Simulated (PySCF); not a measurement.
Compound: C6H4F3NS.
Numbering: `[F:1][C:2]([F:3])([F:4])[S:5][c:6]1[cH:7][cH:8][cH:9][n:10][cH:11]1` (hydrogens: H12 on C7; H13 on C8; H14 on C9; H15 on C11)

Torsions of this conformer, `[F:1][C:2]([F:3])([F:4])[S:5][c:6]1[cH:7][cH:8][cH:9][n:10][cH:11]1`: F1–C2–S5–C6 61°, C2–S5–C6–C7 -91°.

The closed-shell ground state was solved at several levels (PySCF, density fitting, gas phase, non-relativistic). Isolated species at its PBE0-D3(BJ)/def2-SVP geometry (one conformer only).

```json
{"level": "CAM-B3LYP/pcSseg-2", "basis functions": "459", "total energy (Eh)": "-983.5692", "HOMO (eV)": "-9.11", "LUMO (eV)": "-0.52", "gap (eV)": "8.59", "dipole (D)": "2.57"}
{"level": "PBE0/def2-SVPD", "basis functions": "268", "total energy (Eh)": "-982.2402", "HOMO (eV)": "-7.71", "LUMO (eV)": "-1.62", "gap (eV)": "6.09", "dipole (D)": "2.54"}
```

(1) Estimate the row for PBE0/pcSseg-1, a basis of 214 functions; the other rows only guide the guess.

(2) Over all these levels, which gives the widest orbital gap and which the narrowest?

(3) How far do the dipole and the HOMO energy spread over the levels?

Results:

(1) Total energy -982.6872 Eh, HOMO -7.70 eV, LUMO -1.55 eV, gap 6.15 eV, dipole 2.44 D.

(2) CAM-B3LYP/pcSseg-2 (range-separated hybrid) has the widest, 8.59 eV, and PBE0/def2-SVPD (global hybrid, 25 % exact exchange) the narrowest, 6.09 eV. Functional and basis both differ between the two, so the spread mixes both effects.

(3) The dipole runs from 2.44 to 2.57 D (mean 2.52 D) and the HOMO from -9.11 to -7.70 eV.

Wall time of the runs with 15 atoms in the input: PBE0/pcSseg-1 NMR shielding, 58 s on 2 threads of Intel Xeon Platinum 8259CL; TDDFT PBE0/def2-SVPD, 94 s on one thread of Arm Neoverse V1; CAM-B3LYP/pcSseg-2 NMR shielding, 2.4 min on 2 threads of Intel Xeon Platinum 8259CL. Each time covers all that its run computed. The hosts were shared with other jobs, which can slow a run.
